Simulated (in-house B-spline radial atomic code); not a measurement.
Values are calculated unless marked as measured or tabulated.
## C6 from the polarisability at imaginary frequency: Rf V (Rf4+)

BLYP linear response of the closed shell [Rn] 5f14, from a B-spline radial code for spherical atoms; scalar-relativistic (spin-free one-electron X2C), finite nucleus, no spin-orbit coupling; shells from n = 4 respond.

The dispersion coefficient of two like species is C6 = (3/π) ∫ α(iu)² du from 0 to ∞.

```json
{"u (hartree)": "0", "α(iu) (bohr³)": "4.523"}
{"u (hartree)": "0.335", "α(iu) (bohr³)": "4.306"}
{"u (hartree)": "0.783", "α(iu) (bohr³)": "3.644"}
{"u (hartree)": "1.34", "α(iu) (bohr³)": "2.816"}
{"u (hartree)": "2.24", "α(iu) (bohr³)": "1.889"}
{"u (hartree)": "3.35", "α(iu) (bohr³)": "1.252"}
{"u (hartree)": "5.03", "α(iu) (bohr³)": "0.7641"}
{"u (hartree)": "7.83", "α(iu) (bohr³)": "0.4121"}
{"u (hartree)": "11.2", "α(iu) (bohr³)": "0.238"}
{"u (hartree)": "16.8", "α(iu) (bohr³)": "0.124"}
{"u (hartree)": "28", "α(iu) (bohr³)": "0.05393"}
{"u (hartree)": "55.9", "α(iu) (bohr³)": "0.0174"}
```

Task: Fit one oscillator, α(iu) = α(0)/(1 + u²/ω²), through u = 2.24 and estimate C6.

Result: From α(0)/α(iu) − 1 = 4.523/1.889 − 1 = 1.3944, ω = u/√1.3944 = 1.8970 hartree (51.6 eV). London's formula gives C6 = (3/4) α(0)² ω = 0.75 × 4.523² × 1.8970 = 29.11 hartree·bohr⁶, and the oscillator holds f = α(0) ω² = 16.28 electrons, of a sum of oscillator strengths of 81.2.

Task: How does that compare with the full integral?

Result: The program's quadrature over all excitations gives C6 = 28.91, so the single oscillator is off by +0.7 %. At the last point the fit gives α = 0.0052 against 0.0174: higher excitations, and deeper shells where there are any, keep the true curve higher at large u.

Run time: the calculation behind this took 12 s of wall time on one thread of Arm Neoverse N1. The host was shared with other jobs.
